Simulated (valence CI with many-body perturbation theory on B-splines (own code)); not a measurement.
## E1 transitions of Es XCV

Computed by valence CI with perturbative core correlation (CI+MBPT): three valence electrons over a frozen Dirac-Fock core [He], a basis of 11 s, 11 p, 10 d, 8 f, 5 g, 2 h functions for each j, with the one-electron correlation potential Σ1, the two-electron term Σ2, the three-electron term Σ3, Breit, model QED; selected CI, second order for the rest, scaled by the run's own slope (own B-spline code, finite nucleus).

No measured spectrum was set against this ion. As an estimate, large intervals hold to a few tenths of a per cent, small ones and those within an open d or f shell to about a per cent.

Lines 101 to 150 of 571 in falling wavelength, among levels below 34275 eV, chosen from the strongest by gf and those to the six lowest levels. Wavelengths and rates use the calculated energies. Electric multipoles are in the length gauge, E1 and E2 with the static RPA response of the core. Weak lines are less certain than strong ones. Lines between different terms over intervals too small for the method are left out, as are lines whose strength nearly cancels. The highest levels of a list are the least certain.

Levels are named by their leading jj configuration (3d3/2^4 stands for four electrons in 3d with j = 3/2), which in mixed levels can hold well under half, so a name can repeat and another be missing. Letters in brackets count levels of one name in rising energy.

```tsv
λ vac (nm)	Upper	Lower	A (s⁻¹)	S (a.u.) with core polarisation	S without
0.6764	(2p1/2 2p3/2 3d3/2) J=7/2	(2p1/2 2p3/2 3p1/2) J=5/2	2.04e+13	2.50e-02	2.50e-02
0.6761	(2p1/2 2p3/2 3d3/2) J=3/2 [a]	(2p1/2 2p3/2 3p1/2) J=3/2 [a]	7.87e+12	4.80e-03	4.80e-03
0.6758	(2s 2p3/2 3d3/2) J=1/2 [a]	(2s 2p3/2 3p1/2) J=3/2 [a]	2.19e+13	6.68e-03	6.68e-03
0.6751	(2s 2p1/2 3d3/2) J=5/2	(2s 2p1/2 3p1/2) J=3/2	2.13e+13	1.94e-02	1.94e-02
0.6745	(2p1/2 2p3/2 3d3/2) J=3/2 [a]	(2p1/2 2p3/2 3p1/2) J=1/2	1.19e+13	7.22e-03	7.22e-03
0.6741	(2s 2p3/2 3d3/2) J=1/2 [b]	(2s 2p3/2 3p1/2) J=1/2	1.87e+13	5.64e-03	5.64e-03
0.6735	(2p1/2 2p3/2 3p3/2) J=1/2 [a]	(2p1/2 2p3/2 3s) J=1/2	1.91e+13	5.75e-03	5.75e-03
0.6732	(2s 2p1/2 3p3/2) J=3/2 [b]	(2s 2p1/2 3s) J=1/2 [b]	1.64e+13	9.88e-03	9.88e-03
0.6730	(2s 2p3/2 3p3/2) J=3/2 [a]	(2s 2p3/2 3s) J=3/2 [a]	2.45e+13	1.47e-02	1.47e-02
0.6724	(2p1/2 2p3/2 3p3/2) J=3/2 [a]	(2p1/2 2p3/2 3s) J=1/2	6.95e+12	4.17e-03	4.17e-03
0.6716	(2s 2p1/2 3p3/2) J=1/2	(2s 2p1/2 3s) J=1/2 [b]	2.50e+13	7.46e-03	7.46e-03
0.6713	(2p1/2 2p3/2 3p3/2) J=7/2	(2p1/2 2p3/2 3s) J=5/2	3.03e+13	3.62e-02	3.62e-02
0.6695	(2p1/2 2p3/2 3p3/2) J=5/2 [a]	(2p1/2 2p3/2 3s) J=3/2 [a]	3.07e+13	2.73e-02	2.73e-02
0.6695	(2p1/2 2p3/2 3d3/2) J=1/2 [a]	(2p1/2 2p3/2 3p1/2) J=1/2	1.96e+13	5.81e-03	5.81e-03
0.6693	(2p1/2 2p3/2 3d3/2) J=5/2 [b]	(2p1/2 2p3/2 3p1/2) J=5/2	7.36e+12	6.54e-03	6.54e-03
0.6687	(2s 2p3/2 3p3/2) J=5/2 [b]	(2s 2p3/2 3s) J=3/2 [b]	2.93e+13	2.59e-02	2.59e-02
0.6676	(2s 2p1/2 3d3/2) J=3/2 [b]	(2s 2p1/2 3p1/2) J=3/2	9.40e+12	5.52e-03	5.52e-03
0.6675	(2p1/2^2 3p3/2) J=3/2	(2p1/2^2 3s) J=1/2	2.15e+13	1.26e-02	1.26e-02
0.6632	(2s 2p3/2 3p3/2) J=7/2	(2s 2p3/2 3s) J=5/2	3.26e+13	3.76e-02	3.76e-02
0.6629	(2s 2p3/2 3p3/2) J=5/2 [a]	(2s 2p3/2 3s) J=3/2 [a]	1.37e+13	1.18e-02	1.18e-02
0.6616	(2p1/2 2p3/2 3p3/2) J=5/2 [b]	(2p1/2 2p3/2 3s) J=3/2 [b]	9.62e+12	8.25e-03	8.25e-03
0.6613	(2p1/2 2p3/2 3p3/2) J=3/2 [b]	(2p1/2 2p3/2 3s) J=3/2 [b]	8.42e+12	4.81e-03	4.81e-03
0.6599	(2s 2p3/2 3p3/2) J=1/2 [a]	(2s 2p3/2 3s) J=3/2 [a]	2.74e+13	7.77e-03	7.77e-03
0.6581	(2s 2p3/2 3p3/2) J=3/2 [b]	(2s 2p3/2 3s) J=3/2 [b]	1.49e+13	8.40e-03	8.40e-03
0.6573	(2s 2p1/2 3p3/2) J=3/2 [a]	(2s 2p1/2 3s) J=1/2 [a]	3.07e+13	1.72e-02	1.72e-02
0.6572	(2p1/2 2p3/2 3p3/2) J=5/2 [b]	(2p1/2 2p3/2 3s) J=5/2	1.03e+13	8.69e-03	8.70e-03
0.6572	(2p1/2 2p3/2 3p3/2) J=3/2 [b]	(2p1/2 2p3/2 3s) J=1/2	1.02e+13	5.71e-03	5.71e-03
0.6569	(2s 2p3/2 3p3/2) J=3/2 [a]	(2s 2p3/2 3s) J=5/2	6.78e+12	3.79e-03	3.79e-03
0.6568	(2s^2 3p3/2) J=3/2	(2s^2 3s) J=1/2	3.36e+13	1.88e-02	1.88e-02
0.6565	(2s 2p1/2 3p3/2) J=5/2	(2s 2p1/2 3s) J=3/2	3.33e+13	2.79e-02	2.79e-02
0.6544	(2s 2p3/2 3d5/2) J=5/2 [a]	(2p1/2 2p3/2 3s) J=3/2 [b]	6.48e+12	5.38e-03	5.38e-03
0.6532	(2s 2p1/2 3p3/2) J=3/2 [b]	(2s 2p1/2 3s) J=3/2	1.54e+13	8.46e-03	8.46e-03
0.6531	(2s 2p1/2 3d5/2) J=3/2	(2p1/2^2 3s) J=1/2	1.11e+13	6.08e-03	6.08e-03
0.6529	(2s 2p3/2 3p3/2) J=3/2 [b]	(2s 2p3/2 3s) J=1/2	1.88e+13	1.04e-02	1.04e-02
0.6518	(2p1/2 2p3/2 3p3/2) J=3/2 [b]	(2p1/2 2p3/2 3s) J=3/2 [a]	1.18e+13	6.45e-03	6.45e-03
0.6504	(2s 2p3/2 3p3/2) J=1/2 [b]	(2s 2p3/2 3s) J=1/2	2.75e+13	7.46e-03	7.46e-03
0.6500	(2s 2p3/2 3d5/2) J=5/2 [a]	(2p1/2 2p3/2 3s) J=5/2	6.42e+12	5.22e-03	5.22e-03
0.6473	(2s 2p3/2 3p3/2) J=5/2 [a]	(2s 2p3/2 3s) J=5/2	1.87e+13	1.51e-02	1.51e-02
0.6468	(2p1/2 2p3/2 3p3/2) J=1/2 [b]	(2p1/2 2p3/2 3s) J=3/2 [b]	2.10e+13	5.62e-03	5.62e-03
0.4912	(2s 2p1/2 5s) J=3/2	(2s 2p1/2 4p3/2) J=3/2 [b]	2.11e+13	4.93e-03	4.93e-03
0.4912	(2p1/2^2 5p1/2) J=1/2	(2p1/2^2 4d3/2) J=3/2	4.93e+13	5.77e-03	5.77e-03
0.4911	(2s 2p1/2 5p1/2) J=1/2 [a]	(2s 2p1/2 4d3/2) J=3/2 [a]	5.00e+13	5.84e-03	5.84e-03
0.4910	(2s 2p1/2 5s) J=3/2	(2s 2p1/2 4p3/2) J=5/2	7.13e+13	1.67e-02	1.67e-02
0.4910	(2s 2p1/2 5p1/2) J=3/2	(2s 2p1/2 4d3/2) J=5/2	3.72e+13	8.69e-03	8.69e-03
0.4909	(2s^2 5p1/2) J=1/2	(2s^2 4d3/2) J=3/2	5.00e+13	5.84e-03	5.84e-03
0.4909	(2p1/2^2 5s) J=1/2	(2p1/2^2 4p3/2) J=3/2	9.52e+13	1.11e-02	1.11e-02
0.4907	(2s 2p1/2 5s) J=1/2 [a]	(2s 2p1/2 4p3/2) J=3/2 [a]	9.61e+13	1.12e-02	1.12e-02
0.4905	(2s 2p1/2 5p1/2) J=1/2 [b]	(2s 2p1/2 4d3/2) J=3/2 [b]	2.74e+13	3.20e-03	3.20e-03
0.4903	(2s 2p1/2 5s) J=1/2 [b]	(2s 2p1/2 4p3/2) J=1/2	4.23e+13	4.92e-03	4.92e-03
0.4902	(2s^2 5s) J=1/2	(2s^2 4p3/2) J=3/2	9.65e+13	1.12e-02	1.12e-02
```

Run time: a run of the calculation behind this took 1.7 min of wall time on one thread of Arm Neoverse V2. The host was shared with other jobs, which can slow a run.
